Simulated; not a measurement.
Species: the rhenium ion Re2+. Configuration: [Xe] 4f14 5d5. All-electron calculation, Dirac Kohn-Sham, XLYP, spin-unpolarised, spherical densities, finite nucleus; open shells are shared between the two j in proportion to 2j + 1; Fermi nuclear charge, rms radius 5.3698 fm. Program: a radial shooting solver on a logarithmic mesh with Libxc functionals.

Radial electron density D(r) = 4 pi r^2 rho(r):

| r (bohr) | D(r) (e/bohr) |
|---|---|
| 0.001598 | 16.76 |
| 0.001846 | 20.55 |
| 0.002132 | 25.06 |
| 0.002462 | 30.34 |
| 0.002843 | 36.47 |
| 0.00331 | 43.85 |
| 0.003823 | 51.67 |
| 0.004415 | 60.17 |
| 0.005099 | 69.14 |
| 0.005889 | 78.22 |
| 0.006801 | 86.95 |
| 0.007854 | 94.78 |
| 0.009143 | 101.4 |
| 0.01056 | 105.4 |
| 0.01219 | 106.9 |
| 0.01408 | 105.8 |
| 0.01627 | 102.7 |
| 0.01878 | 98.65 |
| 0.02169 | 95.35 |
| 0.02526 | 94.76 |
| 0.02917 | 98.54 |
| 0.03368 | 106.9 |
| 0.0389 | 118.3 |
| 0.04493 | 129.6 |
| 0.05189 | 136.8 |
| 0.05992 | 136.5 |
| 0.06976 | 128.0 |
| 0.08056 | 116.4 |
| 0.09304 | 108.0 |
| 0.1075 | 108.1 |
| 0.1241 | 116.2 |
| 0.1433 | 125.2 |
| 0.1655 | 125.1 |
| 0.1927 | 110.2 |
| 0.2225 | 88.03 |
| 0.257 | 70.47 |
| 0.2968 | 66.02 |
| 0.3428 | 72.23 |
| 0.3958 | 78.33 |
| 0.4572 | 75.12 |
| 0.5322 | 61.18 |
| 0.6146 | 44.63 |
| 0.7098 | 31.31 |
| 0.8198 | 23.26 |
| 0.9467 | 18.84 |
| 1.093 | 15.61 |
| 1.263 | 12.28 |
| 1.47 | 8.710 |
| 1.698 | 5.784 |
| 1.961 | 3.597 |
| 2.264 | 2.117 |
| 2.615 | 1.174 |
| 3.02 | 0.5991 |
| 3.488 | 0.2725 |
| 4.06 | 0.1007 |
| 4.689 | 0.03198 |
| 5.416 | 0.007826 |
| 6.254 | 0.001428 |

D(r) has 4 maxima, at r = 0.0123, 0.0553, 0.154, 0.409 bohr, and minima at 0.0241, 0.1000, 0.290 bohr, inside which lie 2.03, 11.11, 29.98 electrons.

Cost: the calculation behind this took 0.15 s of wall time on one thread (processor not recorded).
